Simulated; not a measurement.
Pt3+, configuration [Xe] 4f14 5d7. Calculated with a radial shooting solver on a logarithmic mesh with Libxc functionals: non-relativistic Kohn-Sham, TPSS, spin-polarised, spherical densities, point nucleus; open shells are filled with parallel spins first (spin-orbit coupling, left out, can overturn this in heavy ions); meta-GGA in the generalised Kohn-Sham scheme; relativity is left out, which matters for an element this heavy.

Local quantities along the radius. ELF = 1/(1 + alpha^2) is the electron localisation function; alpha = (tau - tau_W)/tau_unif compares the Pauli kinetic energy density with that of the uniform gas (summed over spins); 4 pi r^2 rho is in e/bohr; -r V(r) is the screened charge that the Kohn-Sham potential of spin up presents (atomic units); s = |grad rho|/(2 (3 pi^2)^(1/3) rho^(4/3)) is the reduced gradient.

r (bohr)     ELF    alpha  4 pi r^2 rho  -r V(r)       s
0.0006416  1.000  0.02203         1.594    77.86  0.3733
0.000747   0.999  0.02252         2.125    77.81  0.3754
0.0008696  0.999  0.02310         2.825    77.75  0.3777
0.001004   0.999  0.02376         3.689    77.68  0.3804
0.001169   0.999  0.02460         4.873    77.60  0.3836
0.001361   0.999  0.02561         6.409    77.51  0.3874
0.001584   0.999  0.02684         8.389    77.40  0.3919
0.00183    0.999  0.02826         10.77    77.29  0.3968
0.00213    0.999  0.03010         13.93    77.14  0.4029
0.00248    0.999  0.03241         17.87    76.97  0.4101
0.002887   0.999  0.03532         22.74    76.78  0.4186
0.003334   0.999  0.03882         28.29    76.57  0.4281
0.003882   0.998  0.04358         35.21    76.31  0.4398
0.004519   0.998  0.04988         43.23    76.01  0.4538
0.005261   0.997  0.05836         52.22    75.66  0.4703
0.006075   0.995  0.06934         61.42    75.29  0.4888
0.007073   0.993  0.08557         71.40    74.83  0.5118
0.008234   0.988   0.1091         81.04    74.32  0.5386
0.009585   0.980   0.1444         89.53    73.73  0.5696
0.01107    0.963   0.1951         95.71    73.10  0.6024
0.01289    0.928   0.2784         99.56    72.35  0.6386
0.015      0.856   0.4106         100.3    71.49  0.6714
0.01747    0.726   0.6151         98.36    70.52  0.6903
0.02033    0.551   0.9030         94.92    69.41  0.6773
0.02348    0.407    1.208         92.22    68.23  0.6176
0.02734    0.333    1.416         92.39    66.86  0.5035
0.03182    0.350    1.362         97.61    65.38  0.3753
0.03705    0.450    1.105         108.2    63.76  0.2895
0.04279    0.580   0.8506         121.2    62.07  0.2693
0.04981    0.685   0.6786         133.7    60.12  0.2994
0.05799    0.718   0.6272         140.0    57.94  0.3578
0.06751    0.669   0.7034         137.2    55.53  0.4193
0.07796    0.549   0.9068         127.9    53.08  0.4503
0.09076    0.411    1.196         117.8    50.34  0.4138
0.1057     0.374    1.294         114.7    47.50  0.3094
0.123      0.469    1.064         120.8    44.54  0.2302
0.1421     0.612   0.7967         128.9    41.64  0.2404
0.1654     0.696   0.6603         128.9    38.49  0.3216
0.1925     0.653   0.7287         114.2    35.14  0.4295
0.2241     0.459    1.086         91.54    31.73  0.4887
0.2589     0.298    1.537         76.15    28.56  0.3898
0.3013     0.348    1.370         74.86    25.36  0.2003
0.3508     0.564   0.8784         83.06    22.20  0.1663
0.4084     0.707   0.6436         86.16    19.25  0.2595
0.4754     0.715   0.6308         75.48    16.45  0.3970
0.5491     0.610   0.7991         56.50    14.04  0.5353
0.6392     0.403    1.218         37.28    11.86  0.6291
0.7442     0.278    1.612         25.57    10.01  0.5568
0.8663     0.364    1.321         20.87    8.566  0.4052
1          0.573   0.8629         18.86    7.442  0.3881
1.165      0.698   0.6580         16.04    6.383  0.4890
1.356      0.688   0.6740         12.01    5.446  0.6470
1.579      0.582   0.8471         7.824    4.787  0.8564
1.823      0.420    1.175         4.600    4.351   1.130
2.122      0.238    1.791         2.299    3.968   1.556
2.471      0.105    2.925        0.9970    3.641   2.220
2.876      0.036    5.169        0.3708    3.517   3.337
3.322      0.010    9.833        0.1222    3.481   5.282
3.867      0.002    22.70       0.02983    3.375   9.423
4.502      0.000    64.39      0.005386    3.237   18.66
5.241      0.000    232.6     0.0006817    3.126   41.51

On this mesh the ELF has minima near r = 0.027, 0.11, 0.26, 0.74 bohr, which separate the shells, and maxima near 0.058 (0.72), 0.17 (0.70), 0.48 (0.72), 1.2 (0.70).

The calculation behind this needed 0.32 s on one thread of Arm Neoverse N1. The host was shared with other jobs.
